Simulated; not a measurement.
Reaction (formal exchange of groups at a C–O bond): `C[O][Ge][F]` + `O[SiH]` → `C[Si]O` + `[OH][Ge][F]`

Calculated with an electronic-structure code (gas phase, PBE0-D4/def2-TZVP geometries, no zero-point term in ΔE). CCSD(T)/CBS is the MP2 limit (def2-TZVPP, def2-QZVPP) plus CCSD(T) − MP2 in def2-TZVPP, frozen cores. This one scheme is used for every species. DFT in def2-TZVPP. For Ge outer-core shells are correlated without core-valence functions, which leaves a few kJ/mol of doubt a bond. Scalar relativity is left out up to krypton. One conformer a species, not always the lowest.

Question: Is it downhill or uphill in electronic energy at CCSD(T)/CBS, and by how much? (Best estimate.)

Answer: the program gave: Downhill: ΔE = -103.5 kJ/mol.

Question: What do these levels give: revPBE-D4, r2SCAN-D4, r2SCANh-D4, ωB97M-V, PBE-QIDH, r2SCAN, r2SCANh, LC-ωPBE, HF/def2-SVP, CCSD(T)/def2-SVP, CCSD/def2-TZVPP, MP2/def2-QZVPP? (An estimate is asked.)

Answer: The calculation gave: revPBE-D4 -100.9, r2SCAN-D4 -104.4, r2SCANh-D4 -105.3, ωB97M-V -104.8, PBE-QIDH -105.7, r2SCAN -104.5, r2SCANh -105.4, LC-ωPBE -104.8, HF/def2-SVP -73.8, CCSD(T)/def2-SVP -76.2, CCSD/def2-TZVPP -99.2, MP2/def2-QZVPP -109.1 kJ/mol.

Largest T1 diagnostic among the species: 0.016.

In def2-TZVPP, CCSD(T) changes the Hartree–Fock value by −9.8 kJ/mol (the triples alone add −0.3 kJ/mol) and MP2 changes it by −17.2 kJ/mol. Leaving LDA and LC-ωPBE aside and taking each functional with its dispersion term where it has one, the values, not all of them listed here, spread over 12.2 kJ/mol, from r2SCAN0-D4 to BLYP-D4.

Wall-clock times of runs on species here (4 to 7 atoms): revPBE-D4/def2-TZVPP single point (4 runs), 0.3 to 1.8 s each; CCSD(T)/def2-SVP single point (4 runs), 0.2 to 4.6 s each; wB97M-V/def2-TZVPP single point (4 runs), 1.2 to 8 s each; PBE0-D4/def2-TZVP vibrational analysis (4 runs), 6 to 89 s each. They ran on 2 to 4 threads of Arm Neoverse V2 (where recorded). Some hosts were shared, so the times are rough. The program was a development build.
